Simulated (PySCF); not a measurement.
Computed structure and properties of Ra(NC)2

System: Ra(NC)2 (singlet); start: displaced along the imaginary mode (C2v). Method: PySCF 2.14.0, RKS PBE, Ra CRENBL with ECP78, N def2-SVP, C def2-SVP; non-relativistic Hamiltonian with scalar-relativistic core potentials where named; density fitting; no spin-orbit coupling.

Input of the relaxation:

```python
mol = gto.M(atom='''
Ra    -0.02675     0.00063    -0.00000
N      0.24993    -0.00591     2.64483
C     -0.03975     0.00094     3.83877
N      0.24993    -0.00591    -2.64483
C     -0.03975     0.00094    -3.83877''',
    basis={'Ra': 'CRENBL', 'N': 'def2-SVP', 'C': 'def2-SVP'},
    ecp={'Ra': 'CRENBL'},
    charge=0, spin=0)
mf = dft.RKS(mol, xc='PBE')
mf.grids.atom_grid = (50, 194)
mf = mf.density_fit()  # fitting sets: Ra AutoAux, N def2-universal-JKFIT, C def2-universal-JKFIT
mf.conv_tol = 1e-08; mf.max_cycle = 55
mf.kernel(dm0)  # dm0: converged density of the start geometry
# quasi-Newton relaxation in Cartesian coordinates to a largest gradient under 0.00045 Eh/bohr, steps kept in the point group
```

Run from Python with OMP_NUM_THREADS=2; the lines above give its settings. Where DIIS fails, smearing, a level shift and second-order steps follow.
It took 26 s on 2 threads of Arm Neoverse V1, on a shared host, from the converged density of the start.

Course of the relaxation:

```json
{"step": "0", "energy above end (eV)": "0.3398", "largest force component within the symmetry (eV/Å)": "3.038"}
{"step": "1", "energy above end (eV)": "0.3048", "largest force component within the symmetry (eV/Å)": "3.079"}
{"step": "2", "energy above end (eV)": "0.2214", "largest force component within the symmetry (eV/Å)": "0.293"}
{"step": "3", "energy above end (eV)": "0.2146", "largest force component within the symmetry (eV/Å)": "0.167"}
{"step": "4", "energy above end (eV)": "0.1425", "largest force component within the symmetry (eV/Å)": "0.626"}
{"step": "5", "energy above end (eV)": "0.0632", "largest force component within the symmetry (eV/Å)": "0.620"}
{"step": "6", "energy above end (eV)": "0.0452", "largest force component within the symmetry (eV/Å)": "0.703"}
{"step": "7", "energy above end (eV)": "0.0246", "largest force component within the symmetry (eV/Å)": "0.138"}
{"step": "8", "energy above end (eV)": "0.0110", "largest force component within the symmetry (eV/Å)": "0.170"}
{"step": "9", "energy above end (eV)": "0.0010", "largest force component within the symmetry (eV/Å)": "0.163"}
{"step": "10", "energy above end (eV)": "-0.0001", "largest force component within the symmetry (eV/Å)": "0.062"}
{"step": "11", "energy above end (eV)": "0.0000", "largest force component within the symmetry (eV/Å)": "0.009"}
```

Relaxed geometry (C2v):

```xyz
5

Ra   -0.9517    0.0225    0.0000
N     0.3671   -0.0087    2.2139
C     0.3056   -0.0072    3.4065
N     0.3671   -0.0087   -2.2139
C     0.3056   -0.0072   -3.4065
```

```json
{"contact": "Ra1–N2 (NC)", "Å": "2.577"}
{"contact": "Ra1–N4 (NC)", "Å": "2.577"}
```

On the finer grid (75, 302):

- HOMO: -5.73 eV
- LUMO: -2.95 eV
- Dipole about the centre of mass: 8.19 D
- Set of Mulliken populations of Ra1 outside the core potential: s 2.19, p 6.14, d 0.54
- D3(BJ) dispersion energy (not in the energies): -0.102 eV

| atom | Mulliken (e) | Löwdin (e) | spin (e) |
| --- | --- | --- | --- |
| Ra1 | 1.13 | 0.88 | 0.00 |
| N2 | -0.37 | -0.29 | 0.00 |
| C3 | -0.20 | -0.16 | 0.00 |
| N4 | -0.37 | -0.29 | 0.00 |
| C5 | -0.20 | -0.16 | 0.00 |

A rough frequency check found unstable modes, so this is probably a saddle point.

Taking off one NC (charge -1, singlet; the rest: singlet) in vacuum, both parts rigid, costs 6.80 eV; the small basis without counterpoise inflates it. Most of it is the attraction of opposite charges; other ways to part are cheaper, and one spin state was tried for the rest.

Rigid scan of NC along the line from its metal:

(distance to N2 (Å), energy (eV)): (2.28, 0.499), (2.38, 0.196), (2.48, 0.044), (2.58, 0.000), (2.68, 0.034), (2.78, 0.122), (2.98, 0.394), (3.28, 0.889), (3.68, 1.518), (4.18, 2.138)

One start shape was tried, so this needn't be the lowest isomer.
